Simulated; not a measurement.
Results of a calculation; reference values are marked as such.
Initial-state core-level shifts of the lawrencium ion Lr+ when its valence configuration changes from [Rn] 5f14 7s2. Level of theory: Dirac Kohn-Sham, PBEsol, spin-unpolarised, spherical densities, finite nucleus; open shells are shared between the two j in proportion to 2j + 1; Fermi nuclear charge, rms radius 5.95 fm (estimated from 0.836 A^(1/3) + 0.57 fm) (a radial shooting solver on a logarithmic mesh with Libxc functionals). Shifts are changes of the shell-averaged eigenvalues in eV (positive: less bound); the change of the density at the nucleus, which sets a Mossbauer isomer shift, is in e/bohr^3, on a base of 1.572e+07.

valence,1s,2p,3p,6p,density at nucleus
5f13 6d1 7s2,-6.212,-6.508,-6.914,-3.374,+389
5f12 6d1 7s2 7p1,-15.923,-16.624,-17.476,-9.729,+953
5f14 6d1 7s1,+1.094,+1.171,+1.156,+1.146,-520
5f13 7s2 7p1,-9.480,-9.847,-10.223,-6.530,+533
5f14 6d0.5 7s1.5,+0.570,+0.609,+0.601,+0.594,-266
5f12 7s2 7p2,-19.384,-20.178,-20.992,-12.950,+1132
5f12 6d3 7p1,-12.805,-13.298,-14.196,-6.743,-383
5f11 7s2 7p3,-29.685,-30.963,-32.270,-19.292,+1782
5f13.5 7s2 7p0.5,-4.685,-4.860,-5.040,-3.281,+257

Cost: 10 timed runs behind this took 0.22 to 0.26 s of wall time each (median 0.24 s), on one thread (processor not recorded).
